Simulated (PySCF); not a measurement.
# Ionisation energy of Fr⁷¹⁺ by level of theory

Fr⁷¹⁺ [Ne] 3s2 3p4 (3P) → Fr⁷²⁺ [Ne] 3s2 3p3 (4S), as a difference of total energies. Calculation: PySCF 2.14, in an uncontracted even-tempered set (17 s from 22 bohr⁻², ratio 2.5; 13 p from 29 bohr⁻², ratio 2.5; 4 d from 110 bohr⁻², ratio 2.7; 4 f from 170 bohr⁻², ratio 2.7); scalar relativity by spin-free X2C-1e. Correlated levels: outer shells: 1s2 frozen; virtual orbitals above 40 to 60 times the deepest correlated orbital energy dropped. The calculations carry no spin-orbit coupling.

```tsv
method	ionisation energy (eV)
UHF	9022.0
MP2 (outer shells)	9023.4
SCS-MP2 (outer shells)	9023.5
CCSD (outer shells)	9023.4
CCSD(T) (outer shells)	9023.4
```

Spin-orbit coupling is strong in these open shells (close to jj coupling). The scalar numbers leave it out and a first-order estimate fails, so it can dominate the gap to the real levels.

The ground level that NIST lists for one species does not belong to the high-spin term computed here, so part of any gap is the choice of state.

Breit and QED terms and the two-electron picture change are absent.

For comparison: 8800 ± 60 eV (theoretical estimate listed by NIST; NIST Atomic Spectra Database, ionization energies).
